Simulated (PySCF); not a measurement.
F6Y2, neutral, multiplicity 1. Atoms are numbered in the order given.

```xyz
8

Y      0.0000     0.0000     1.7596
Y      0.0000     0.0000    -1.7596
F     -1.3126     0.0000     0.0000
F      0.0000     1.7047     2.7938
F      0.0000    -1.7047     2.7938
F      1.3126     0.0000     0.0000
F      0.0000     1.7047    -2.7938
F      0.0000    -1.7047    -2.7938
```

Geometry: B3LYP-D3(BJ)/def2-SVP. The def2 effective core potentials stand for the cores of Y; spin–orbit coupling is left out.

Level of theory: PySCF with PBE/def2-TZVP.

Symmetry labels are those of the subgroup D2h that the program uses (full group D2h).

Computed valence orbital energies around the gap with their symmetry:
```
orbital  symmetry  energy (eV)
-------  --------  -----------
HOMO−7         Au        -9.32
HOMO−6        B1g        -9.27
HOMO−5        B1u        -9.09
HOMO−4        B3u        -9.09
HOMO−3        B2g        -9.08
HOMO−2         Ag        -9.04
HOMO−1        B3g        -8.83
HOMO          B2u        -8.83
LUMO           Ag        -2.66
LUMO+1        B1u        -2.07
LUMO+2         Au        -1.23
LUMO+3         Ag        -1.13
```
